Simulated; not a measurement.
The numbers below are computed, except where a source is named.
Isoelectronic series with 34 electrons, all held in the configuration [Ar] 3d10 4s2 4p4, which need not be the ground one along the series. Code: a radial shooting solver on a logarithmic mesh with Libxc functionals. Model: scalar-relativistic Kohn-Sham, PBE, spin-polarised, spherical densities, finite nucleus; open shells are filled with parallel spins first (spin-orbit coupling, left out, can overturn this in heavy ions); Fermi nuclear charge, rms radius of each element as measured or else 0.836 A^(1/3) + 0.57 fm. Total energies (hartree) and orbital eigenvalues (eV):

[
 {"ion": "Se", "E (hartree)": "-2429.97348", "4p down": "-5.6047", "4p up": "-7.1171", "4s down": "-16.3543"},
 {"ion": "Mo8+", "E (hartree)": "-4030.87083", "4p down": "-153.9424", "4p up": "-157.2361", "4s down": "-182.6795"},
 {"ion": "Sn16+", "E (hartree)": "-6080.08474", "4p down": "-424.6007", "4p up": "-429.3491", "4s down": "-474.5887"},
 {"ion": "Ce24+", "E (hartree)": "-8595.5387", "4p down": "-811.5379", "4p up": "-817.6860", "4s down": "-888.9236"},
 {"ion": "Dy32+", "E (hartree)": "-11602.0794", "4p down": "-1315.558", "4p up": "-1323.097", "4s down": "-1430.178"},
 {"ion": "W40+", "E (hartree)": "-15132.5360", "4p down": "-1939.145", "4p up": "-1948.082", "4s down": "-2106.010"},
 {"ion": "Pb48+", "E (hartree)": "-19229.8907", "4p down": "-2685.790", "4p up": "-2696.147", "4s down": "-2927.277"},
 {"ion": "Th56+", "E (hartree)": "-23950.7872", "4p down": "-3559.860", "4p up": "-3571.665", "4s down": "-3908.912"},
 {"ion": "Cf64+", "E (hartree)": "-29373.9745", "4p down": "-4566.579", "4p up": "-4579.870", "4s down": "-5071.976"},
 {"ion": "Sg72+", "E (hartree)": "-35607.0822", "4p down": "-5712.113", "4p up": "-5726.940", "4s down": "-6446.040"},
 {"ion": "Fl80+", "E (hartree)": "-42806.4474", "4p down": "-7003.649", "4p up": "-7020.077", "4s down": "-8074.216"}
]

Run times: 11 timed runs behind this took 0.28 to 5.1 s of wall time each (median 0.39 s), on one thread of Intel Xeon Platinum 8259CL. The hosts were shared, so the times are rough.
